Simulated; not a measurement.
Species: Xe. Configuration: [Xe] (the NIST ground configuration).

Calculated with a radial shooting solver on a logarithmic mesh with Libxc functionals: non-relativistic Kohn-Sham, PBE, spin-polarised, spherical densities, point nucleus; relativity is left out, which matters for an element this heavy.

Energy parts (hartree):
part                        energy
total                  -7234.23321
kinetic                 7231.63256
electron-nucleus      -17165.97186
Hartree                 2881.25982
exchange-correlation    -181.15373

Orbitals (lengths in bohr, moments of r in powers of bohr):
| orbital | occ. | eigenvalue (hartree) | <r> |
|---|---|---|---|
| 1s | 2 | -1209.944 | 0.02814 |
| 2s | 2 | -183.4753 | 0.1210 |
| 2p | 6 | -172.6537 | 0.1030 |
| 3s | 2 | -37.45699 | 0.3204 |
| 3p | 6 | -32.88025 | 0.3106 |
| 3d | 10 | -24.37066 | 0.2812 |
| 4s | 2 | -6.69786 | 0.7466 |
| 4p | 6 | -5.07314 | 0.7776 |
| 4d | 10 | -2.28400 | 0.8709 |
| 5s | 2 | -0.66464 | 1.943 |
| 5p | 6 | -0.30464 | 2.331 |

The highest occupied level is 5p at -8.290 eV. Summed over all electrons, <r^2> = 62.32 bohr^2, which gives a Langevin (diamagnetic) susceptibility term of -49.4 x 10^-6 cm^3/mol. The electron density at the nucleus is 1.113e+05 e/bohr^3.

Timing: the run behind this needed 0.32 s of wall time on one thread (processor not recorded).
